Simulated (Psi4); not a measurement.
The aim was a calculation of C$_{2}$H$_{3}$N, charge -1, doublet, at a GFN2-xTB geometry (a state made from the parent by changing its charge; the spin is typed, not shown lowest) (a gas-phase anion, which may not be bound at this level) with CCSD/def2-SV(P) in Psi4.

The Psi4 input:
```
memory 2 GB

molecule {
-1 2
  C    -1.14762513    0.02603731    0.00494983
  C     0.34331707   -0.39971770    0.11496049
  N     1.35031630    0.27156055   -0.09560609
  H    -1.65947905   -0.62089377   -0.72103085
  H    -1.64071404   -0.11653138    0.97659776
  H    -1.32617261    1.07858365   -0.30578618
units bohr
}

set basis def2-sv(p)
set reference uhf

energy('ccsd')
print_variables()
```

What the program printed (banner, timings and long lists left out):

```
   => Loading Basis Set <=

    Name: DEF2-SV(P)
    Role: ORBITAL
    Keyword: BASIS

         ---------------------------------------------------------
                                   SCF
               by Justin Turney, Rob Parrish, Andy Simmonett
                          and Daniel G. A. Smith
                              UHF Reference
         ---------------------------------------------------------

  ==> Geometry <==

    Molecular point group: c1
    Full point group: C1

    Geometry (in Bohr), charge = -1, multiplicity = 2:

       Center              X                  Y                   Z               Mass
    ------------   -----------------  -----------------  -----------------  -----------------
         C           -1.259609084250     0.034267447138     0.003742503278    12.000000000000
         C            0.231333115750    -0.391487562862     0.113753163278    12.000000000000
         N            1.238332345750     0.279790687138    -0.096813416722    14.003074004430
         H           -1.771463004250    -0.612663632862    -0.722238176722     1.007825032230
         H           -1.752697994250    -0.108301242862     0.975390433278     1.007825032230
         H           -1.438156564250     1.086813787138    -0.306993506722     1.007825032230

  Running in c1 symmetry.

  Rotational constants: A =      9.77621  B =      1.17310  C =      1.10837 [cm^-1]
  Rotational constants: A = 293083.50623  B =  35168.52989  C =  33228.23339 [MHz]
  Nuclear repulsion =  107.089066203358470

  Charge       = -1
  Multiplicity = 2
  Electrons    = 23
  Nalpha       = 12
  Nbeta        = 11

  ==> Algorithm <==

  SCF Algorithm Type is PK.
  DIIS enabled.
  MOM disabled.
  Fractional occupation disabled.
  Guess Type is SAD.
  Energy threshold   = 1.00e-08
  Density threshold  = 1.00e-08
  Integral threshold = 1.00e-12

  ==> Primary Basis <==

  Basis Set: DEF2-SV(P)
    Blend: DEF2-SV(P)
    Number of shells: 24
    Number of basis functions: 48
    Number of Cartesian functions: 51
    Spherical Harmonics?: true
    Max angular momentum: 2

  ==> Integral Setup <==

  Using in-core PK algorithm.
   Calculation information:
      Number of atoms:                   6
      Number of AO shells:              24
      Number of primitives:             48
      Number of atomic orbitals:        51
      Number of basis functions:        48

      Integral cutoff                 1.00e-12
      Number of threads:                 1

[...]
  @UHF Final Energy:  -126.64384845709088
    Total Energy =                       -126.6438484570908827
[...]
              8   5        -0.0050813000
              4   4        -0.0049025920
              7   6         0.0048790359

    Largest TIJAB Amplitudes:
     11   8   4   2         0.0092720593
     11   9   3   1         0.0090941454
     11   9   2   1         0.0085548894
     11  10   9   2        -0.0085221728
     11  10   4   0         0.0083925884
     11  10   6   2        -0.0078448054
     11   8  14   2         0.0078213969
     11   8  11   0        -0.0075704891
     11   7   4   0        -0.0075239094
     11   6   3   1         0.0073219060

    Largest Tijab Amplitudes:
     10   9   4   3         0.0074558227
      6   5  19  17         0.0072100565
     10   8  21  15        -0.0069810345
      8   6  15  14        -0.0066186926
     10   7  21  19        -0.0065603882
      8   7  20  19         0.0065270846
      6   5  18  17         0.0062357744
     10   8  22  15         0.0061932513
      9   8  15  13         0.0059845519
      8   7  21  15        -0.0059118658

    Largest TIjAb Amplitudes:
      8   8  14  15        -0.0222854348
     10  10   3   4        -0.0213910188
      9   9  12  13        -0.0197970980
      9   9   3   4        -0.0193754482
      8   8  10  11        -0.0191163628
      9   9  12  12         0.0158299264
      7   7  20  21        -0.0152296059
      9   9   2   3        -0.0149729465
      9   9  15  16        -0.0146960353
      5   5  14  15        -0.0142264294

    SCF energy       (wfn)                    = -126.643848457090883
    Reference energy (file100)                = -126.643848457091792

    Opposite-spin MP2 correlation energy      =   -0.259073270304560
    Same-spin MP2 correlation energy          =   -0.104092471158168
    Singles MP2 correlation energy            =   -0.000000000000000
    MP2 correlation energy                    =   -0.363165741462728
      * MP2 total energy                      = -127.007014198554515

    Opposite-spin CCSD correlation energy     =   -0.279780439525785
    Same-spin CCSD correlation energy         =   -0.099442063424314
    Singles CCSD correlation energy           =   -0.000000000000003
    CCSD correlation energy                   =   -0.379222502950102
      * CCSD total energy                     = -127.023070960041892

  Variable Map:
  ----------------------------------------------------------------------------
[...]
  Array Variable Map:
  ----------------------------------------------------------------------------
[...]
[...]
```

**Question.** Why isn't this the intended calculation, and what should change?

**Answer.** Units bohr was typed over coordinates in ångström. The run ends without an error, but with the wrong result: -127.02307 Eh against -132.15053 Eh for the correct input (5.13 Eh). Signs: nuclear repulsion 107.09 Eh in place of 56.67 Eh; <S^2> 0.75 in place of 0.79. Mend: drop the line.
```diff
-units bohr
 }
```
